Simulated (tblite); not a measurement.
Method: GFN2-xTB as coded in tblite; computed harmonic values from a numerical Hessian at the method's own geometry, unscaled. Errors from tens to a few hundred cm⁻¹ against measured bands are possible. Modes of hydrogen on phosphorus and silicon can be 10 to 20 % off. One conformer each. Open shells enter through the occupations alone, without spin polarisation, and single modes of such species can be off by tens of per cent. Thermal functions are those of the rigid rotor and harmonic oscillator, without mixing of conformers.

Question: Order these by their zero-point energy, highest first (kcal/mol).
A. `Cl[Si@@H]1[Si](N)C=C1Cl` [radical]
B. `C([SiH3])[C@H]([SiH3])CF`
C. `C[C@@H]1C[NH+][Si@@H](F)N1` [radical]
D. `CN1C=CN(C)P1(=N)P`

Answer: D (94.3), C (77.7), B (77.1), A (35.7).

| SMILES | atoms | mass (u) | symmetry number | modes under 300 cm⁻¹ | ZPE (kcal/mol) | S translation (cal/(mol K)) | S rotation | S vibration | S spin | S | Cp |
| --- | --- | --- | --- | --- | --- | --- | --- | --- | --- | --- | --- |
| CN1C=CN(C)P1(=N)P | 20 | 163.04 | 1 | 11 | 94.3 | 41.2 | 29.7 | 38.1 | 0.0 | 109.0 | 45.4 |
| C[C@@H]1C[NH+][Si@@H](F)N1 | 16 | 120.05 | 1 | 5 | 77.7 | 40.3 | 28.0 | 21.5 | 1.4 | 91.2 | 33.5 |
| FC[C@@H]([SiH3])C[SiH3] | 17 | 122.04 | 1 | 7 | 77.1 | 40.3 | 28.7 | 26.5 | 0.0 | 95.6 | 37.7 |
| N[Si]1C=C(Cl)[Si@@H]1Cl | 11 | 167.93 | 1 | 7 | 35.7 | 41.3 | 30.2 | 29.3 | 1.4 | 102.1 | 35.7 |

Entropies and Cp are for 298.15 K and 1 bar.

Time and hardware: 4 timed runs behind this (GFN2-xTB harmonic vibrations; inputs of 11 to 20 atoms) needed 0.51 to 0.98 s of wall time each, on one thread of Arm Neoverse V1. The hosts were shared, so the times are rough.
